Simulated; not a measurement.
A geometry optimisation was started from the structure below. [YCl2]+ (intended: SMILES [Cl][Y+][Cl]), every atom displaced at random, sigma 0.40 A.

```xyz
3

Y      0.4824    -0.0080     1.1080
Cl     1.0963     0.2902    -1.4326
Cl    -1.5787    -0.2823     0.3246
```
Charge +1, spin multiplicity 1.

Method: PBE/def2-TZVP with def2 ECPs, restricted as run.

After 6 energy evaluations the energy has fallen by 20.4 kcal/mol and the intended bonds are there. The end point (C2v): minimum.

Final geometry:
Bonds (Å): Y1–Cl2 2.348, Y1–Cl3 2.348; angles (°): Cl2–Y1–Cl3 109.9.

Bonds are judged by distance (1.2 times the sum of covalent radii, 1.32 for bridging hydrogen, 1.5 where pieces are held stiffly; atoms across a flat four-ring of two O, N, S or halogen bridges, and doubly bridged s-block atoms, are not joined).

The first relaxation and Hessian took very roughly 20 core-seconds.
